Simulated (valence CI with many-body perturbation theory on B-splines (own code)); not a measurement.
**Energy levels of Th⁶⁹⁺**

Level of theory: configuration interaction combined with many-body perturbation theory (CI+MBPT): three valence electrons over a frozen Dirac-Fock core [Ar], radial functions for each j: 7 s, 7 p, 8 d, 6 f, 4 g, 1 h, with the one-electron correlation potential Σ1, the two-electron term Σ2, the three-electron term Σ3, Breit, model QED; selected CI, second order for the rest, scaled by the run's own slope (own B-spline code, finite nucleus).

The last digits are not significant, and no measured levels were compared; by estimate large intervals hold to a few tenths of a per cent, small ones and those within an open d or f shell to about a per cent. Excitations out of the core, of the other parity, are not computed and may begin above about 302 eV (a cautious bound); beyond it only levels of the ground parity were kept, without lifetimes. Only levels of the ground parity were solved; by the run's estimate the other parity begins above the list, which can be wrong where configurations are misplaced.

Levels 1 to 19 of 19, with energies above the lowest level, (3d3/2^3) J=3/2. "Leading %" is the weight of the configuration and term that name the level; weights of strongly mixed levels are sums over their largest components and can fall short. In the jj column 3d3/2^4 stands for four electrons in 3d with j = 3/2. Lifetimes count E1, E2, E3, M1 and M2 decay at the calculated energies, and are blank where another channel may lead or the interval is too uncertain; long ones can be off by a factor of two.

| No. | Configuration | Term | J | E (× 10³ cm⁻¹) | Leading % | Leading jj | Second component | Lifetime |
| --- | --- | --- | --- | --- | --- | --- | --- | --- |
| 1 | 3d³ | ²D | 3/2 | 0.00 | 43 | 3d3/2^3 (100 %) | 39 % 3d³ ⁴F |  |
| 2 | 3d³ | ⁴F | 5/2 | 1410.5 | 78 | 3d3/2^2 3d5/2 (100 %) | 19 % 3d³ ²D | 16.7 ns |
| 3 | 3d³ | ⁴P | 3/2 | 1472.4 | 38 | 3d3/2^2 3d5/2 (100 %) | 35 % 3d³ ⁴F | 21.4 ns |
| 4 | 3d³ | ²H | 9/2 | 1501.6 | 50 | 3d3/2^2 3d5/2 (100 %) | 40 % 3d³ ²G |  |
| 5 | 3d³ | ²G | 7/2 | 1513.6 | 51 | 3d3/2^2 3d5/2 (99 %) | 25 % 3d³ ⁴F | 36.2 μs |
| 6 | 3d³ | ⁴P | 1/2 | 1528.4 | 55 | 3d3/2^2 3d5/2 (100 %) | 45 % 3d³ ²P | 58.3 ns |
| 7 | 3d³ | ²D | 5/2 | 1787.4 | 52 | 3d3/2^2 3d5/2 (99 %) | 25 % 3d³ ²F | 273 ns |
| 8 | 3d³ | ⁴F | 7/2 | 2905.1 | 72 | 3d3/2 3d5/2^2 (100 %) | 26 % 3d³ ²G |  |
| 9 | 3d³ | ⁴F | 9/2 | 2953.1 | 48 | 3d3/2 3d5/2^2 (100 %) | 40 % 3d³ ²H |  |
| 10 | 3d³ | ⁴P | 3/2 | 3014.1 | 40 | 3d3/2 3d5/2^2 (100 %) | 36 % 3d³ ²D |  |
| 11 | 3d³ | ²H | 11/2 | 3043.8 | 100 | 3d3/2 3d5/2^2 (100 %) |  |  |
| 12 | 3d³ | ²P | 1/2 | 3044.4 | 55 | 3d3/2 3d5/2^2 (100 %) | 45 % 3d³ ⁴P |  |
| 13 | 3d³ | ⁴P | 5/2 | 3050.5 | 45 | 3d3/2 3d5/2^2 (99 %) | 36 % 3d³ ²D |  |
| 14 | 3d³ | ²F | 7/2 | 3145.8 | 74 | 3d3/2 3d5/2^2 (100 %) | 23 % 3d³ ²G |  |
| 15 | 3d³ | ²F | 5/2 | 3157.4 | 48 | 3d3/2 3d5/2^2 (100 %) | 37 % 3d³ ²D |  |
| 16 | 3d³ | ²D | 3/2 | 3376.3 | 85 | 3d3/2 3d5/2^2 (99 %) | 12 % 3d³ ²P |  |
| 17 | 3d³ | ²G | 9/2 | 4454.2 | 47 | 3d5/2^3 (100 %) | 43 % 3d³ ⁴F |  |
| 18 | 3d³ | ²P | 3/2 | 4601.4 | 46 | 3d5/2^3 (99 %) | 36 % 3d³ ²D |  |
| 19 | 3d³ | ²D | 5/2 | 4703.9 | 57 | 3d5/2^3 (99 %) | 21 % 3d³ ²F |  |

The ionisation energy to 3d² ³F2 of the next ion comes out as 8354.7 eV (NIST: 8350 ± 50 eV (theoretical)). All 19 levels together are meant to be complete up to 2439.1 × 10³ cm⁻¹.

Cost: the run behind this took 12 s of wall time on one thread of Intel Xeon at 2.3 GHz. The host was shared with other jobs.
